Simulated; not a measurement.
The numbers below are computed, except where a source is named.
The rhenium ion Re0.5+, 74.5 electrons, occupied as [Xe] 4f14 5d3.5 6s2 6p1 (fractional occupations, a model configuration). Level of theory: Dirac Kohn-Sham, PBE, spin-unpolarised, spherical densities, point nucleus; open shells are shared between the two j in proportion to 2j + 1 (a radial shooting solver on a logarithmic mesh with Libxc functionals).

X-ray form factor f0, the Fourier transform of the density (f0(0) = 74.5):

sin(theta)/lambda (1/angstrom)  f0 (electrons)
0.05                                    73.283
0.1                                     70.309
0.15                                    66.703
0.2                                     63.071
0.25                                    59.573
0.3                                     56.220
0.4                                     49.965
0.5                                     44.420
0.6                                     39.631
0.8                                     31.946
1                                       26.154
1.25                                    21.042
1.5                                     17.774
2                                       14.054

Run time: the run behind this took 0.26 s (wall time) on one thread of Arm Neoverse N1. The host was shared with other jobs, which can slow a run.
